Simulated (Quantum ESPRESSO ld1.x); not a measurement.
All-electron atom: No I in [Rn] 5f14 7s2.

Calculated with ld1.x of Quantum ESPRESSO 7.5: scalar-relativistic Kohn-Sham, LDA (Slater exchange, VWN5 correlation), spin-polarised, spherical densities, point nucleus.

Energy parts (Ry):
| part | energy |
|---|---|
| total | -73149.829 |
| kinetic | 91011.487 |
| electron-nucleus | -189875.382 |
| Hartree | 26823.929 |
| exchange-correlation | -1109.863 |

Orbitals (lengths in bohr, moments of r in powers of bohr):
| orbital | occ. | eigenvalue (Ry) | <r> |
|---|---|---|---|
| 1s | 2 | -11051.7 | 0.01158 |
| 2s | 2 | -2153.11 | 0.04859 |
| 2p | 6 | -1708.74 | 0.04693 |
| 3s | 2 | -560.522 | 0.1259 |
| 3p | 6 | -440.194 | 0.1329 |
| 3d | 10 | -353.311 | 0.1216 |
| 4s | 2 | -150.725 | 0.2699 |
| 4p | 6 | -111.671 | 0.2962 |
| 4d | 10 | -78.5832 | 0.3058 |
| 4f | 14 | -45.5263 | 0.2946 |
| 5s | 2 | -34.8493 | 0.5442 |
| 5p | 6 | -22.2194 | 0.6210 |
| 5d | 10 | -10.7688 | 0.7160 |
| 5f | 14 | -0.43745 | 1.061 |
| 6s | 2 | -4.72804 | 1.203 |
| 6p | 6 | -1.90110 | 1.566 |
| 7s | 2 | -0.31929 | 3.708 |

The highest occupied level is 7s at -4.344 eV. Summed over all electrons, <r^2> = 83.83 bohr^2, which gives a Langevin (diamagnetic) susceptibility term of -66.4 x 10^-6 cm^3/mol. The density falls to 0.001 e/bohr^3 at r = 4.92 bohr.

Run on one thread of a shared host, so times are rough (Intel(R) Xeon(R) Processor @ 2.60GHz): 1.2 s of CPU time, 1.6 s wall, 37 iterations on 2155 mesh points.
